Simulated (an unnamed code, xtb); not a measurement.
C7H7OP: which of two isomers lies lower

We compare a, `CC1=PC=CC(C=O)=C1`, a singlet, with b, `CC(=O)C1=CC=PC=C1`, a singlet. Both are isolated molecules in the gas phase, relaxed with B3LYP/def2-SVP; the shapes shown needn't be the lowest conformers.

a (Å):

```yaml
atoms:
  - { symbol: C, position_ang: [-1.2519, -2.3457, -2.0428] }
  - { symbol: C, position_ang: [-0.5955, -1.0423, -1.6398] }
  - { symbol: C, position_ang: [-0.8956, -0.4822, -0.3983] }
  - { symbol: C, position_ang: [-0.3567, 0.7192, 0.0920] }
  - { symbol: C, position_ang: [-0.7741, 1.1917, 1.4390] }
  - { symbol: C, position_ang: [0.5599, 1.4904, -0.6402] }
  - { symbol: C, position_ang: [1.0088, 1.1326, -1.9069] }
  - { symbol: O, position_ang: [-1.5537, 0.6155, 2.1623] }
  - { symbol: P, position_ang: [0.5226, -0.2978, -2.7779] }
  - { symbol: H, position_ang: [-2.3500, -2.2446, -2.0619] }
  - { symbol: H, position_ang: [-0.9279, -2.6798, -3.0397] }
  - { symbol: H, position_ang: [-1.0119, -3.1465, -1.3235] }
  - { symbol: H, position_ang: [-1.6012, -0.9945, 0.2666] }
  - { symbol: H, position_ang: [-0.3013, 2.1582, 1.7559] }
  - { symbol: H, position_ang: [0.9318, 2.4147, -0.1823] }
  - { symbol: H, position_ang: [1.7249, 1.7914, -2.4101] }
```

b (Å):

```tsv
atom	x (Å)	y (Å)	z (Å)
C	-2.4644	-0.4326	0.7429
C	-1.7643	0.6145	-0.1049
C	-0.2707	0.7820	0.0239
C	0.4916	-0.0055	0.9047
C	1.8720	0.1145	1.0556
C	1.6923	2.0465	-0.7823
C	0.3309	1.7677	-0.7817
O	-2.3967	1.3084	-0.8770
P	2.8917	1.2402	0.1991
H	-2.3147	-0.2404	1.8177
H	-3.5373	-0.4045	0.5149
H	-2.0733	-1.4412	0.5327
H	-0.0208	-0.7584	1.5099
H	2.3667	-0.5512	1.7713
H	2.0535	2.8361	-1.4506
H	-0.3423	2.3302	-1.4354
```

Runs give these differences E(b) − E(a): GFN2-xTB −2.9 kcal/mol; HF/STO-3G −3.4 kcal/mol (at GFN2-xTB geometries); r2SCAN-D4/def2-SVP −3.4 kcal/mol (at GFN2-xTB geometries).

Task: Estimate E(b) − E(a) at the level CCSD(T)/def2-SVP + ΔMP2/def2-TZVPP.

Result: Calculated at CCSD(T)/def2-SVP + ΔMP2/def2-TZVPP: E(b) − E(a) = −3.6 kcal/mol, so structure b lies lower.

The same difference at several levels:

```csv
level,geometry,E(b) − E(a) (kcal/mol),departure from the last row (kcal/mol),"job, with rough time for the two"
GFN2-xTB,GFN2-xTB,−2.9,+0.7,optimisation
HF/STO-3G,GFN2-xTB,−3.4,+0.2,"single point, 0.84 s"
r2SCAN-D4/def2-SVP,GFN2-xTB,−3.4,+0.2,"single point, 10 s"
B3LYP/def2-SVP,B3LYP/def2-SVP,−3.3,+0.3,"optimisation, 74 s"
HF/def2-SVP,B3LYP/def2-SVP,−3.9,−0.3,part of the CCSD(T) run
MP2/def2-SVP,B3LYP/def2-SVP,−2.1,+1.5,part of the CCSD(T) run
CCSD(T)/def2-SVP,B3LYP/def2-SVP,−2.8,+0.8,single point
CCSD(T)/def2-SVP + ΔMP2/def2-TZVPP,B3LYP/def2-SVP,−3.6,,"single point, 5.6 min"
```

As drawn, both hold the same kinds of bond in the same numbers.

The levels shown agree on the order. The largest departure from CCSD(T)/def2-SVP + ΔMP2/def2-TZVPP is that of MP2/def2-SVP, 1.5 kcal/mol. The last row adds to CCSD(T) the change of the MP2 difference between the two basis sets, here −0.8 kcal/mol.

With thermal terms from frequencies at re-optimised GFN2-xTB minima (ideal gas, soft modes damped towards free rotors, one conformer each, 298.15 K, 1 atm): the zero-point term adds +0.5 kcal/mol; ΔH is −3.3 and ΔG −2.6 kcal/mol.

The correlated steps freeze 13 core orbitals. Codes used: unnamed code, xtb 6.7.1; the last row on 2 threads of Arm Neoverse V2 on a shared host.
